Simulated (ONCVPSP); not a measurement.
Building the ONCV potential for terbium (Tb) (LDA (Perdew-Zunger), scalar-relativistic).

```
Element                 : terbium (Tb)
Generator               : ONCVPSP 4.0.1
Type                    : optimised norm-conserving Vanderbilt (ONCV)
Functional              : LDA (Perdew-Zunger)
Relativity              : scalar-relativistic
Frozen core             : [Kr] 4d10
Valence charge          : 19
Reference configuration : 4f9 5s2 5p6 5d1 6s1
Partial waves           : 5s+6s: rc 2.05 bohr, ncon 5, nbas 9, qcut 5.8 1/bohr, 2 projectors; 5p: rc 1.50 bohr, ncon 4, nbas 8, qcut 4.7 1/bohr, 1 projector; 5d: rc 3.40 bohr, ncon 4, nbas 9, qcut 4.8 1/bohr, 2 projectors, debl 2 Ha; 4f: rc 0.75 bohr, ncon 4, nbas 9, qcut 19.4 1/bohr, local
Local potential         : the f channel
Core correction         : Teter function, fcfact 4, rcfact 1.5
```

All-electron outer shells of the reference configuration (LDA (Perdew-Zunger), scalar-relativistic, ld1.x):

```tsv
shell	level (eV)	outermost node (bohr)	outermost maximum (bohr)
4d	-145.96	0.26	0.55
5s	-46.70	0.64	1.18
5p	-24.08	0.69	1.35
6s	-3.62	1.61	3.49
4f	-2.40	–	0.56
5d	-1.07	0.78	2.23
```

Does the generator finish with these settings?

No. ONCVPSP 4.0.1 stopped with "sratom123: lschfb convergence ERROR n,l,iter= 4 3 4": the all-electron bound-state solver failed for one shell.

Timing: the ONCVPSP run behind this lasted 0.06 s of wall time on one thread (processor not recorded).
